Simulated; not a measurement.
Reactions of CH9B2NSi (`BCB(N)[SiH3]`).

Isolated molecules relaxed with PBE0-D4/def2-TZVP; ΔE leaves out vibrations. CCSD(T)/CBS adds triple-zeta CCSD(T) − MP2 to the extrapolated MP2 energy (def2 sets, frozen cores). This one scheme is used for every species. Functionals use def2-TZVPP. B3LYP here is the variant with VWN-RPA as its local correlation; programs differ in this. For Ge outer-core shells are correlated without core-valence functions, which leaves a few kJ/mol of doubt a bond. Scalar relativity is left out up to krypton. One conformer a species, not always the lowest.

```csv
reaction,CCSD(T)/CBS(def2) (eV)
`BCB(N)[SiH3]` + `COB(N)O` → `COB(N)O[SiH3]` + `BCBN`,-1.09
`BCB(N)[SiH3]` + `[F][GeH2][SiH3]` → `[F][GeH2][SiH2][SiH3]` + `BCBN`,-0.27
`BCB(N)[SiH3]` + `N=CF` → `F/C=N/[SiH3]` + `BCBN`,-0.65
`BCB(N)[SiH3]` + BH₃ → `BB(N)[SiH3]` + `BC`,?
```

Problem. Fill in the missing values. (An estimate is asked.)

Solution. The calculation gave: `BCB(N)[SiH3]` + BH₃ → `BB(N)[SiH3]` + `BC`: +0.27 eV.

Largest T1 diagnostic: 0.014, for `BB(N)[SiH3]`.

Wall times of runs on species here: PBE0-D4/def2-TZVP vibrational analysis (9 runs), 3.5 s to 2.4 min each. They ran on 2 to 4 threads of various AMD EPYC, Arm Neoverse and Intel Xeon processors (where recorded). Some shared hosts; development build.
